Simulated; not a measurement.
The gradient vanishes at this geometry of Au2Cl2.

```xyz
4

Au     0.0000     0.0000    -0.6773
Au     0.0000     0.0000     1.8608
Cl     2.2514     0.0000    -0.5918
Cl    -2.2514     0.0000    -0.5918
```
Charge 0, spin multiplicity 1.

Task: A frequency calculation with PBE0-D3(BJ)/def2-TZVP with def2 ECPs, restricted follows. What does it show?

Result: First-order saddle, 44i cm⁻¹. Modes (cm⁻¹): 44i, 93, 111, 178, 359, 380. The lowest imaginary mode moves mainly Cl4, Cl3. Stepping along it and relaxing lowers the energy by 5.44 kcal/mol: the atoms rearrange to a network that is planar, 4 bonds (1 Au with 2 neighbours, 1 Au with 3 neighbours, 1 Cl with 1 neighbour, 1 Cl with 2 neighbours), and the point group is then Cs (minimum). The finite-difference Hessian keeps the D3 coordination weights fixed. Spin–orbit coupling is left out, which matters for heavy atoms.
